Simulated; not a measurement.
Results of a calculation; reference values are marked as such.
Q: These are the eigenvalues of the occupied orbitals of an atom or ion with whole-number occupations (eV). Level of theory: scalar-relativistic Kohn-Sham, PBE, spin-unpolarised, spherical densities, point nucleus (a radial shooting solver on a logarithmic mesh with Libxc functionals).

orbital  eigenvalue
1s        -162527.9
2s        -32199.65
2p        -25151.38
3s        -8574.479
3p        -6676.862
3d        -5386.524
4s        -2462.077
4p        -1847.193
4d        -1355.302
4f        -874.6640
5s        -704.0813
5p        -502.9298
5d        -328.1350
6s        -218.4058
5f        -164.8902
6p        -162.0680

Which element is it, and in what charge state? The configuration may be excited.

A: Z = 105, dubnium, charge +9: Db9+ in [Rn] 5f10. The list shows which subshells hold electrons but not how many an open one holds; the 1s level, -5972.8 hartree, gives Z - s = 109.3 by -(Z - s)^2/2, which with screening and relativity narrows Z to a few neighbours, and the depths of the outer levels then fix element, charge and occupations together.

Time and hardware: the run behind this took 0.25 s on one thread (processor not recorded).
